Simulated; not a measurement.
Consider the formal exchange of groups at the Al–B bond: `CN[BH][AlH2]` + `[BH2][GeH2][CH3]` → `[CH3][GeH2][BH][AlH2]` + `BNC`.

Program: an electronic-structure code. Geometries: PBE0-D4/def2-TZVP. ΔE: electronic, gas phase. CBS: MP2 limit from def2 TZ/QZ plus the TZ coupled-cluster correction, frozen cores. DFT in def2-TZVPP. For Ge outer-core shells are correlated without core-valence functions, which leaves a few kJ/mol of doubt a bond. Scalar relativity is left out up to krypton. Each species was taken in one conformer, which may not be the lowest.

(1) Is it downhill or uphill in electronic energy at CCSD(T)/CBS, and by how much? (Estimate.)

(2) What do these levels give: ωB97M-V, r2SCAN, SCS-MP2/def2-TZVPP, HF/def2-QZVPP, HF/CBS(def2), CCSD/CBS(def2)? (An estimate is asked.)

Largest T1 diagnostic among the species: 0.014.

Answers

(1) The program gave: Downhill: ΔE = -19.6 kJ/mol.

(2) The calculation gave: ωB97M-V -19.3, r2SCAN -22.9, SCS-MP2/def2-TZVPP -17.3, HF/def2-QZVPP -20.9, HF/CBS(def2) -20.9, CCSD/CBS(def2) -20.1 kJ/mol.

Wall-clock times of runs on species here (9 to 12 atoms): PBE0-D4/def2-TZVPP single point (4 runs), 0.85 to 4.4 s each; CCSD(T)/def2-TZVPP single point (4 runs), 10 s to 8.4 min each. They ran on 2 to 4 threads of various Arm Neoverse and Intel Xeon processors. The hosts were shared, so the times are rough. The program was a development build.
